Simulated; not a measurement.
```yaml
crystal:
  periodic: [false, false, false]
  atoms:
    - {symbol: Ag, position_ang: [-0.461851, 1.448496, 4.346766]}
    - {symbol: Ag, position_ang: [1.490443, -1.442359, -4.111455]}
    - {symbol: Ag, position_ang: [0.374146, -0.531590, -1.547943]}
    - {symbol: Ag, position_ang: [-0.342307, 0.529381, 1.556051]}
    - {symbol: O, position_ang: [-1.767754, 1.056198, 2.852795]}
    - {symbol: O, position_ang: [1.046190, -0.000308, 0.241584]}
    - {symbol: O, position_ang: [-0.338857, -1.059807, -3.337799]}
basis:
  gaussian: {orbitals: def2-TZVPD, initial_orbitals: start.molden}
total_charge: -1
magnetization: {spin_polarized: true, initial_magnetization: 1}
hamiltonian: {xc: {name: wB97M-V}}
scf: {omitted_lower_state_checks: [starts]}
output: {orbitals: {seedname: orbitals}}
```

The file start.molden holds the orbitals of an earlier run on this structure, at another level or in another basis.

```sh
$ dft run in.yaml --threads 4 --pin off --events-out ev --progress --plain --max-ram 4787MiB
```

Q: Does this run fit into the memory that it is given?

A: No. It has 280 basis functions, and the program plans for 6 GiB where 5 GiB are given.

Time and hardware: the wB97M-V/def2-TZVPD single point behind this (7 atoms in its input) lasted 3 s of wall time on 4 threads of Arm Neoverse V1. The host was shared, so the time is rough. The program was a development build.
